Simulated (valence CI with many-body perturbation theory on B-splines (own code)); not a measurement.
## E1 transitions of Ts CXI

Computed by relativistic CI+MBPT: five valence electrons over a frozen Dirac-Fock core [He], a basis of 11 s, 11 p, 10 d, 8 f, 5 g, 2 h functions for each j, with the one-electron correlation potential Σ1, the two-electron term Σ2, the three-electron term Σ3, Breit, model QED; selected CI, second order for the rest, scaled by the run's own slope (own B-spline code, finite nucleus).

No measured spectrum was set against this ion. As an estimate, large intervals hold to a few tenths of a per cent, small ones and those within an open d or f shell to about a per cent. Among the levels kept, up to 5200 cm⁻¹ of a level comes from second order outside the variational space, and about a tenth of that is noise between levels of different J, which matters for small intervals. The start configuration was taken from a lighter ion of the sequence.

Lines 1 to 50 of 600 in falling wavelength, among levels below 3016.8 Ry, chosen from the strongest by gf and those to the six lowest levels. Wavelengths and rates use the calculated energies. Electric multipoles are in the length gauge with retardation, E1 and E2 with the static RPA response of the core. Weak lines are less certain than strong ones. Lines between different terms over intervals too small for the method are left out, as are lines whose strength nearly cancels. The highest levels of a list are the least certain.

Levels are named by their leading jj configuration (3d3/2^4 stands for four electrons in 3d with j = 3/2), which in mixed levels can hold well under half, so a name can repeat and another be missing. Letters in brackets count levels of one name in rising energy.

```
λ vac (nm)                               Upper                               Lower   A (s⁻¹)  log gf  Branch %
     122.6          (2s^2 2p1/2^2 7p1/2) J=1/2             (2s^2 2p1/2^2 7s) J=1/2  1.20e+08   -1.27       0.0
     87.62          (2s^2 2p1/2^2 6d3/2) J=3/2          (2s^2 2p1/2^2 6p3/2) J=3/2  3.78e+07   -1.76       0.0
     74.53          (2s^2 2p1/2^2 6p1/2) J=1/2             (2s^2 2p1/2^2 6s) J=1/2  2.76e+08   -1.34       0.0
     71.53        (2s^2 2p1/2^2 6h11/2) J=11/2          (2s^2 2p1/2^2 6g9/2) J=9/2  1.80e+08   -0.78       0.0
     48.93          (2s^2 2p1/2^2 5d3/2) J=3/2          (2s^2 2p1/2^2 5p3/2) J=3/2  9.75e+07   -1.85       0.0
     46.86          (2s^2 2p1/2^2 6h9/2) J=9/2          (2s^2 2p1/2^2 6g7/2) J=7/2  6.24e+08   -0.69       0.0
     45.46          (2s^2 2p1/2^2 6g9/2) J=9/2          (2s^2 2p1/2^2 6f7/2) J=7/2  1.24e+09   -0.42       0.0
     41.84          (2s^2 2p1/2^2 5p1/2) J=1/2             (2s^2 2p1/2^2 5s) J=1/2  7.00e+08   -1.43       0.0
     36.54  (2s 2p1/2^2 2p3/2 3d3/2) J=5/2 [b]          (2s^2 2p1/2^2 6g7/2) J=7/2  1.17e+08   -1.85       0.0
     26.69          (2s^2 2p1/2^2 5g9/2) J=9/2          (2s^2 2p1/2^2 5f7/2) J=7/2  1.91e+09   -0.69       0.0
     24.93          (2s^2 2p1/2^2 6g7/2) J=7/2          (2s^2 2p1/2^2 6f5/2) J=5/2  6.94e+09   -0.29       0.0
     24.25          (2s^2 2p1/2^2 6f7/2) J=7/2          (2s^2 2p1/2^2 6d5/2) J=5/2  1.05e+10   -0.13       0.0
     20.90          (2s^2 2p1/2^2 4d3/2) J=3/2          (2s^2 2p1/2^2 4p3/2) J=3/2  4.45e+08   -1.93       0.0
     20.24          (2s^2 2p1/2^2 4p1/2) J=1/2             (2s^2 2p1/2^2 4s) J=1/2  2.26e+09   -1.56       0.0
     15.59          (2s^2 2p1/2^2 5g7/2) J=7/2          (2s^2 2p1/2^2 5f5/2) J=5/2  9.20e+09   -0.57       0.0
     13.93          (2s^2 2p1/2^2 5f7/2) J=7/2          (2s^2 2p1/2^2 5d5/2) J=5/2  2.28e+10   -0.28       0.0
     11.80      (2s 2p1/2^2 2p3/2 3p1/2) J=5/2     (2s 2p1/2^2 2p3/2 3s) J=3/2 [a]  1.30e+09   -1.79       0.0
     11.75          (2s^2 2p1/2^2 6f5/2) J=5/2          (2s^2 2p1/2^2 6d3/2) J=3/2  8.15e+10    0.01       0.0
     10.56          (2s^2 2p1/2^2 6d5/2) J=5/2          (2s^2 2p1/2^2 6p3/2) J=3/2  1.36e+11    0.14       0.0
     9.776      (2s 2p1/2^2 2p3/2 3p1/2) J=1/2     (2s 2p1/2^2 2p3/2 3s) J=3/2 [b]  3.94e+09   -1.95       0.0
     9.697  (2s 2p1/2^2 2p3/2 3p1/2) J=3/2 [b]     (2s 2p1/2^2 2p3/2 3s) J=3/2 [b]  2.51e+09   -1.85       0.0
     9.536      (2s^2 2p1/2 2p3/2 3p1/2) J=5/2     (2s^2 2p1/2 2p3/2 3s) J=3/2 [b]  2.71e+09   -1.65       0.0
     9.217  (2s^2 2p1/2 2p3/2 3p1/2) J=3/2 [a]         (2s^2 2p1/2 2p3/2 3s) J=1/2  1.71e+09   -2.06       0.0
     8.353  (2s^2 2p1/2 2p3/2 3p1/2) J=3/2 [a]         (2s^2 2p1/2 2p3/2 3s) J=5/2  2.15e+09   -2.05       0.0
     8.310      (2s^2 2p1/2 2p3/2 3p1/2) J=5/2         (2s^2 2p1/2 2p3/2 3s) J=5/2  3.73e+09   -1.63       0.0
     8.225          (2s^2 2p1/2^2 3d3/2) J=3/2          (2s^2 2p1/2^2 3p3/2) J=3/2  1.63e+09   -2.18       0.0
     8.085      (2s^2 2p1/2 2p3/2 3p1/2) J=1/2     (2s^2 2p1/2 2p3/2 3s) J=3/2 [a]  7.39e+09   -1.84       0.0
     8.070  (2s^2 2p1/2 2p3/2 3p1/2) J=3/2 [a]     (2s^2 2p1/2 2p3/2 3s) J=3/2 [a]  3.62e+09   -1.85       0.0
     7.622  (2s 2p1/2^2 2p3/2 3p1/2) J=3/2 [b]         (2s 2p1/2^2 2p3/2 3s) J=1/2  4.90e+09   -1.77       0.0
     7.331          (2s^2 2p1/2^2 3p1/2) J=1/2             (2s^2 2p1/2^2 3s) J=1/2  1.21e+10   -1.71       0.0
     7.236          (2s^2 2p1/2^2 4f7/2) J=7/2          (2s^2 2p1/2^2 4d5/2) J=5/2  4.55e+10   -0.54       0.0
     7.107  (2s 2p1/2^2 2p3/2 3d3/2) J=5/2 [b]  (2s 2p1/2^2 2p3/2 3p3/2) J=5/2 [b]  2.03e+09   -2.03       0.0
     7.016      (2s 2p1/2^2 2p3/2 3p1/2) J=5/2         (2s 2p1/2^2 2p3/2 3s) J=5/2  6.81e+09   -1.52       0.0
     6.589          (2s^2 2p1/2^2 5f5/2) J=5/2          (2s^2 2p1/2^2 5d3/2) J=3/2  1.99e+11   -0.11       0.0
     6.573      (2s^2 2p1/2 2p3/2 3d3/2) J=7/2      (2s^2 2p1/2 2p3/2 3p3/2) J=7/2  2.56e+09   -1.88       0.0
     6.566  (2s 2p1/2^2 2p3/2 3p1/2) J=3/2 [a]         (2s 2p1/2^2 2p3/2 3s) J=5/2  1.38e+10   -1.45       0.0
     6.555  (2s 2p1/2^2 2p3/2 3d3/2) J=5/2 [b]          (2s^2 2p1/2^2 6d3/2) J=3/2  1.97e+10   -1.12       0.0
     6.527      (2s 2p1/2^2 2p3/2 3d3/2) J=7/2      (2s 2p1/2^2 2p3/2 3p3/2) J=7/2  2.78e+09   -1.85       0.0
     6.106          (2s^2 2p1/2^2 5d5/2) J=5/2          (2s^2 2p1/2^2 5p3/2) J=3/2  3.20e+11    0.03       0.0
     5.928  (2s^2 2p1/2 2p3/2 3d3/2) J=5/2 [b]  (2s^2 2p1/2 2p3/2 3p3/2) J=5/2 [a]  2.64e+09   -2.08       0.0
     4.568  (2s^2 2p1/2 2p3/2 3p1/2) J=3/2 [b]     (2s^2 2p1/2 2p3/2 3s) J=3/2 [b]  1.12e+10   -1.85       0.0
     4.481  (2s^2 2p1/2 2p3/2 3p1/2) J=3/2 [b]         (2s^2 2p1/2 2p3/2 3s) J=1/2  9.49e+09   -1.94       0.0
     4.266  (2s^2 2p1/2 2p3/2 3p1/2) J=3/2 [b]         (2s^2 2p1/2 2p3/2 3s) J=5/2  3.53e+10   -1.41       0.0
     4.191  (2s^2 2p1/2 2p3/2 3p1/2) J=3/2 [b]     (2s^2 2p1/2 2p3/2 3s) J=3/2 [a]  9.60e+09   -2.00       0.0
     3.484      (2s 2p1/2^2 2p3/2 3p1/2) J=5/2  (2s^2 2p1/2 2p3/2 3p1/2) J=3/2 [b]  9.29e+09   -1.99       0.0
     3.441          (2s^2 2p1/2^2 4f5/2) J=5/2          (2s^2 2p1/2^2 4d3/2) J=3/2  3.90e+11   -0.38       0.0
     3.098          (2s^2 2p1/2^2 4d5/2) J=5/2          (2s^2 2p1/2^2 4p3/2) J=3/2  8.90e+11   -0.11       0.0
     2.853            (2s 2p1/2 2p3/2^3) J=5/2                (2s^2 2p3/2^3) J=3/2  1.29e+10   -2.02       0.0
     2.730      (2s 2p1/2^2 2p3/2 3d3/2) J=7/2  (2s^2 2p1/2 2p3/2 3d3/2) J=5/2 [b]  1.40e+10   -1.90       0.0
     2.713      (2s 2p1/2^2 2p3/2 3d5/2) J=9/2      (2s^2 2p1/2 2p3/2 3d5/2) J=9/2  1.12e+10   -1.91       0.2
```

The calculation behind this needed 62 s (wall time) on one thread of Intel Xeon Platinum 8488C (Sapphire Rapids). The host was shared, so the time is rough.
